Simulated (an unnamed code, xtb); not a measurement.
Molecule: C$_{6}$H$_{7}$N, net charge 0, singlet state. SMILES: Cc1cccnc1

Atoms: C1, C2, C3, C4, C5, N6, C7, H8, H9, H10, H11, H12, H13, H14. Bonds: C1-C2, C1-H8, C1-H9, C1-H10, C2-C3, C2-C7, C3-C4, C3-H11, C4-C5, C4-H12, C5-N6, C5-H13, N6-C7, C7-H14.

Optimised bond lengths (Å) and angles (degrees) at several levels: GFN2-xTB with xtb; HF/def2-TZVP with the unnamed code; SVWN5/def2-TZVP with the unnamed code; PBE/def2-TZVP with the unnamed code; B3LYP-D3(BJ)/def2-TZVP with the unnamed code.

| coordinate | GFN2-xTB | HF/def2-TZVP | SVWN5/def2-TZVP | PBE/def2-TZVP | B3LYP-D3(BJ)/def2-TZVP |
|---|---|---|---|---|---|
| C1-C2 | 1.496 | 1.506 | 1.483 | 1.504 | 1.502 |
| C1-H8 | 1.089 | 1.085 | 1.103 | 1.101 | 1.092 |
| C1-H10 | 1.087 | 1.082 | 1.101 | 1.098 | 1.090 |
| C2-C3 | 1.392 | 1.386 | 1.389 | 1.401 | 1.393 |
| C2-C7 | 1.391 | 1.384 | 1.391 | 1.402 | 1.394 |
| C3-C4 | 1.384 | 1.377 | 1.381 | 1.393 | 1.386 |
| C3-H11 | 1.082 | 1.076 | 1.096 | 1.093 | 1.084 |
| C4-C5 | 1.387 | 1.383 | 1.386 | 1.397 | 1.390 |
| C2-C1-H8 | 110.3 | 111.1 | 111.5 | 111.3 | 111.2 |
| C2-C1-H10 | 110.9 | 111.1 | 111.1 | 111.2 | 111.1 |
| H8-C1-H9 | 107.8 | 107.6 | 106.9 | 107.1 | 107.3 |
| H8-C1-H10 | 108.7 | 107.9 | 107.8 | 107.9 | 107.9 |
| C1-C2-C3 | 121.2 | 121.8 | 122.2 | 122.0 | 121.8 |
